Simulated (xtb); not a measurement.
xtb input (GFN1-xTB):

```bash
xtb mol.xyz --gfn 1 --sp --chrg 1 --uhf 1
```
mol.xyz:
```
2

Br    -0.00000000    -0.00000000    -0.04054719
H      0.00000000     0.00000000     1.41915152
```

End of the output:

```
         :::::::::::::::::::::::::::::::::::::::::::::::::::::
         ::                     SUMMARY                     ::
         :::::::::::::::::::::::::::::::::::::::::::::::::::::
         :: total energy              -3.736182063040 Eh    ::
         :: gradient norm              0.009010834349 Eh/a0 ::
         :: HOMO-LUMO gap              6.977690691803 eV    ::
         ::.................................................::
         :: SCC energy                -3.745476589316 Eh    ::
         :: -> electrostatic           0.212772483289 Eh    ::
         :: repulsion energy           0.009430296509 Eh    ::
         :: dispersion energy         -0.000135770232 Eh    ::
         :: halogen bond corr.         0.000000000000 Eh    ::
         :: add. restraining           0.000000000000 Eh    ::
         :: total charge               1.000000000000 e     ::
         :::::::::::::::::::::::::::::::::::::::::::::::::::::

           -------------------------------------------------
          |                Property Printout                |
           -------------------------------------------------

    * Orbital Energies and Occupations

         #    Occupation            Energy/Eh            Energy/eV
      -------------------------------------------------------------
         1        2.0000           -1.2240440             -33.3079
         2        2.0000           -0.9765210             -26.5725
         3        1.5000           -0.9291868             -25.2845
         4        1.5000           -0.9291868             -25.2845 (HOMO)
         5                         -0.6727614             -18.3068 (LUMO)
         6                         -0.5911999             -16.0874
         7                         -0.5911999             -16.0874
         8                         -0.5911999             -16.0874
         9                         -0.5911999             -16.0874
        10                         -0.4604485             -12.5294
        11                          0.0615124               1.6738
      -------------------------------------------------------------
                  HL-Gap            0.2564254 Eh            6.9777 eV
             Fermi-level           -0.8650804 Eh          -23.5400 eV

  Mulliken/CM5 charges         n(s)   n(p)   n(d)
     1Br    0.52494  0.48517   1.973  4.506 -0.004
     2H     0.47506  0.51483   0.525  0.000  0.000

Wiberg/Mayer (AO) data.
largest (>0.10) Wiberg bond orders for each atom

 ---------------------------------------------------------------------------
     #   Z sym  total        # sym  WBO       # sym  WBO       # sym  WBO
 ---------------------------------------------------------------------------
     1  35 Br   0.775 --     2 H    0.775
     2   1 H    0.775 --     1 Br   0.775
 ---------------------------------------------------------------------------

Topologies differ in total number of bonds
Note: The following floating-point exceptions are signalling: IEEE_DENORMAL
normal termination of xtb
Writing topology from bond orders to xtbtopo.mol

 dipole moment from electron density (au)
     X       Y       Z
  -0.0000  -0.0000   1.2611  total (Debye):    3.205

           -------------------------------------------------
          | TOTAL ENERGY               -3.736182063040 Eh   |
          | GRADIENT NORM               0.009010834349 Eh/α |
          | HOMO-LUMO GAP               6.977690691803 eV   |
           -------------------------------------------------

------------------------------------------------------------------------
------------------------------------------------------------------------
 total:
 SCF:
```
